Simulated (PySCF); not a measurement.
Values are calculated unless marked as measured or tabulated.
# GaH2O3

GaH2O3 is a small molecule (built as: end group O), neutral, doublet. The structure, one conformer, was relaxed in the gas phase by PBE0-D3(BJ)/def2-SVP. Frequencies by PBE0-D3(BJ)/def2-SVP show no clear imaginary mode.

SMILES: [O][Ga]([OH])[OH]

```xyz
6

O     1.013    0.103    1.087
Ga    0.013    0.044   -0.378
O    -1.698   -0.388   -0.290
O     0.749    0.429   -1.980
H     1.930    0.354    0.930
H    -1.987   -0.573    0.610
```
(Å; atoms numbered from 1)

EPR values by unrestricted B3LYP, def2-TZVP-core on Ga, pcH-1 on H O (-core: s and p functions uncontracted, three tight s functions added).

Question: Predict g and the largest hyperfine couplings. Where does the spin sit?

Answer: g = 2.0033, 2.0088, 2.0544. The spin sits on O4 (100 %, bonded to 1 Ga) by Mulliken populations.
```
atom  isotope  isotropic (MHz)  dipolar, principal values (MHz)
  O4      17O            -44.4             -276.0, 137.5, 138.5
 Ga2     69Ga           -185.2                   -9.9, 2.9, 7.0
  O1      17O              1.5                   -7.9, 3.8, 4.1
  H5       1H             -1.4                  -4.2, -0.7, 4.9
  H6       1H              0.8                  -1.7, -1.1, 2.7
  O3      17O             -0.8                   -2.2, 0.8, 1.4
```

Hyperfine couplings lack scalar relativity, which matters from Cu on.

Of two timed runs behind this (inputs of 6 atoms), the shorter took 60 s of wall time and the longer 4.8 min, on one thread of Intel Xeon Platinum 8259CL. The hosts were shared, so the times are rough.
